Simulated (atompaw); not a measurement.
## Cutoff test, Ne, PAW (atompaw)

Ne (Z = 10), PAW, made with atompaw 4.2.0.5 (PBE, scalar-relativistic). Core [He], reference 2s2 2p5 (charge +1). Waves: 2s (bound): rc 0.55 bohr; 2s channel at -3.6 Ry: rc 0.55 bohr; 2p (bound): rc 1.30 bohr; 2p channel at -1.25 Ry: rc 1.30 bohr; 3d channel at 0.5 Ry: rc 1.30 bohr. Local part: ultrasoft scheme with l = 3 at 0 Ry, radius 1.25 bohr. Core correction: smooth core density matched at 1.15 bohr. Augmentation charge: sinc compensation charge, radius 0.95 bohr; PAW radius 1.30 bohr; waves and projectors: custom rrkj gramschmidtortho.

The pseudo-atom Hamiltonian at the reference potential is diagonalised in spherical Bessel functions j_l(qr) that vanish at 20 bohr, with q² up to the cutoff. All-electron valence levels (Ry): 2s -4.0902, 2p -2.3722.

Task: How do the lowest levels (Ry) of each channel move with the cutoff, and are there ghosts?

Result:

```
cutoff (Ry)     s #1     p #1     p #2     d #1     d #2     f #1  Σ f·Δε (mRy)
          8  -3.5708  -1.0910  -0.2062  -0.1210  -0.0315  -0.0408        7445.1
         18  -3.8844  -2.0194  -0.2684  -0.1212  -0.0319  -0.0408        2175.3
         30  -3.8909  -2.3351  -0.2900  -0.1213  -0.0320  -0.0408         584.2
         50  -3.9637  -2.3717  -0.2943  -0.1213  -0.0320  -0.0408         255.7
         80  -4.0502  -2.3721  -0.2944  -0.1213  -0.0320  -0.0408          80.4
        120  -4.0867  -2.3722  -0.2944  -0.1213  -0.0320  -0.0408           7.1
        180  -4.0895  -2.3722  -0.2944  -0.1213  -0.0320  -0.0408           1.3
        300  -4.0901  -2.3722  -0.2944  -0.1213  -0.0320  -0.0408           0.1
        400  -4.0901  -2.3722  -0.2944  -0.1213  -0.0320  -0.0408           0.0
```

Result: no extra level below or beside the all-electron valence levels (s, p, d, f tested); 10 mRy is reached at 120 Ry and 1 mRy at 230 Ry.

The atompaw run behind this took 0.69 s of wall time on one thread (processor not recorded).
